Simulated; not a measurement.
Starting geometry of a relaxation: SnFCl2, start shape: T-shaped, trans Cl/Cl.

```xyz
4

Sn    -0.4811     0.0000     0.0000
Cl    -0.4811     0.0000     2.3660
Cl    -0.4811     0.0000    -2.3660
F      1.4432     0.0000     0.0000
```
Charge 0, spin multiplicity 2.

Level of theory: B3LYP (VWN5)-D3(BJ)/def2-TZVP with def2 ECPs, unrestricted.

After 6 energy evaluations the energy has fallen by 3.75 kcal/mol and the intended bonds are there, in a shape that is planar with angles of 103°, 103° and 153°. The end point (C2v): first-order saddle, 114i cm⁻¹. The lowest imaginary mode moves mainly F4, Cl2, Cl3, Sn1. The symmetry of the start probably held the run here.
Pushed off the saddle, the structure relaxes by a further 11.3 kcal/mol and now the bonds are those of the previous point, in a shape that is pyramidal, angles summing to 321° (now against before: Cl–Sn 2.36 against 2.44 Å; sorted bond angles differing by up to 43°). The end point (Cs): minimum.

Final distances Sn1–Cl2 2.358 Å, Sn1–Cl3 2.358 Å, Sn1–F4 1.934 Å; angles at Sn1 105, 105, 110°.

At the end point <S²> = 0.75. Spin–orbit coupling is left out, which matters for heavy atoms. Bonds are judged by distance (1.2 times the sum of covalent radii, 1.32 for bridging hydrogen, 1.5 where pieces are held stiffly; atoms across a flat four-ring of two O, N, S or halogen bridges, and doubly bridged s-block atoms, are not joined).
